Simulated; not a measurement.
Input (r2SCAN/def2-TZVPD):

Input:
```yaml
crystal:
  periodic: [false, false, false]
  atoms:
    - {symbol: C, position_ang: [-0.60931432, -0.07150314, -0.00816678]}
    - {symbol: C, position_ang: [0.60862331, -0.07740318, 0.00545438]}
    - {symbol: H, position_ang: [-1.68778849, -0.07517656, -0.02038983]}
    - {symbol: H, position_ang: [1.68701490, -0.09152508, 0.01735328]}
    - {symbol: H, position_ang: [0.00491965, 1.06013952, 0.01931092]}
basis:
  gaussian:
    orbitals: def2-TZVPD
hamiltonian:
  xc: {name: r2SCAN}
total_charge: 2
magnetization: {spin_polarized: true, initial_magnetization: 1}
```

End of the output:

```
integrals: 0.02 GiB planned
501 factors; their error is unknown
mean field: 0.29 GiB planned
mean field evaluation 1: about -2083.6965 eV, gradient 3.8e1 eV
mean field evaluation 2: about -2086.5830 eV, gradient 2.7e1 eV
mean field evaluation 4: about -2090.1434 eV, gradient 5.8e-1 eV
mean field evaluation 8: about -2090.1084 eV, gradient 7.5e-3 eV
mean field evaluation 16: about -2090.1084 eV, gradient 9.1e-6 eV
mean field -2090.10841827 eV, -76.8100676451 hartree, gradient 7.7e-6 eV, S^2 0.754642; 0 other end points of the search recorded, 0 dependent functions left out
reference -2090.10842804 eV, -76.8100680041 hartree; 7, 6 occupied and 94, 95 virtual orbitals, 501 factors
Total energy: -2090.10842804 eV, -76.8100680041 hartree
```

This state (charge 2, doublet) is run at the relaxed geometry of the species with charge 1 and multiplicity 1.
